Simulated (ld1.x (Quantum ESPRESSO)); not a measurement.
## Pa (Z = 91) ultrasoft: all-electron and pseudo phase curves

protactinium (Pa), ultrasoft, made with ld1.x (Quantum ESPRESSO) 7.5 (PBE, non-relativistic). Core [Xe] 4f14 5d10, reference 5f1.5 6s2 6p6 6d1.5 7s2 7p0. Waves: 6s (bound): rcut 2.35, rcutus 3.30 bohr; 7s (bound): rcut 2.35, rcutus 3.30 bohr; 6p (bound): rcut 2.85, rcutus 3.35 bohr; 7p (bound, empty): rcut 2.85, rcutus 3.35 bohr; 6d (bound): rcut 3.20, rcutus 3.85 bohr; 6d channel at 0.25 Ry: rcut 3.20, rcutus 3.85 bohr; 5f (bound): rcut 1.85, rcutus 2.00 bohr; 5f channel at 0.55 Ry: rcut 1.85, rcutus 2.00 bohr. Local part: all-electron potential smoothed inside 3.25 bohr (lloc = -1). Core correction: none. Augmentation charge: PSQ, inside the norm-conserving radii.

The phase is arctan(r·u′/u) with u = r·R(r), unwrapped; energies in Ry, scanned from -5 to 5 Ry. A pole is an energy at which the radial function vanishes at the test radius. The pseudo phase is shifted by a multiple of π to meet the all-electron one at the reference energy, and phase errors are pseudo minus all-electron; the curves can meet again beyond the range given. Levels narrower than the energy grid can be missing from the lists of poles.

```tsv
channel	radius (bohr)	reference energy (Ry)	poles, all-electron	poles, pseudo	unbroken range about the reference energy with phases within 0.05 rad	phase error 1 Ry above the reference energy (rad)
s	4.19	-0.26	-2.64, 0.74, 4.65	-2.64, 0.75	below 2.1	+0.001
p	4.19	-0.11	-1.64, 1.34	-1.64, 0.87	-0.2 to 0.0	-0.116
d	4.19	-0.31	-0.11, 2.61	-3.26, -0.11, 0.61	-2.3 to 0.4	-2.827
f	4.19	-0.75	-0.74, 1.63, 4.77	-0.74, 1.64, 4.95	below 2.7	+0.000
```

The ghost test of this file was not conclusive. Its overlap operator is not positive definite in a basis up to 400 Ry (lowest eigenvalue p -3.28, d -1.16), so the file is unfit for use: the generalised eigenproblem breaks down once the basis is large enough, and its test numbers describe a broken file.

Phases in the f channel:

```csv
E (Ry),all-electron,pseudo
-5.00,1.466,1.466
-4.74,1.464,1.464
-4.48,1.461,1.461
-4.22,1.458,1.458
-3.96,1.454,1.454
-3.70,1.450,1.450
-3.44,1.446,1.446
-3.18,1.442,1.442
-2.92,1.436,1.436
-2.66,1.430,1.430
-2.40,1.423,1.424
-2.14,1.416,1.416
-1.88,1.406,1.406
-1.62,1.395,1.395
-1.36,1.381,1.381
-1.10,1.361,1.361
-0.84,1.310,1.310
-0.58,-1.804,-1.804
-0.32,-1.856,-1.856
-0.06,-1.927,-1.927
0.20,-2.063,-2.063
0.46,-2.437,-2.437
0.72,-3.622,-3.622
0.98,-4.352,-4.352
1.24,-4.571,-4.570
1.50,-4.675,-4.674
1.76,-4.745,-4.743
2.02,-4.807,-4.804
2.28,-4.881,-4.875
2.54,-5.003,-4.988
2.80,-5.333,-5.265
3.06,-6.685,-6.417
3.32,-7.458,-7.385
3.58,-7.647,-7.616
3.84,-7.730,-7.710
4.10,-7.779,-7.763
4.36,-7.813,-7.799
4.62,-7.840,-7.826
4.88,-7.864,-7.848
```

Run time: the run behind this took 2.2 s of wall time on one thread (processor not recorded).
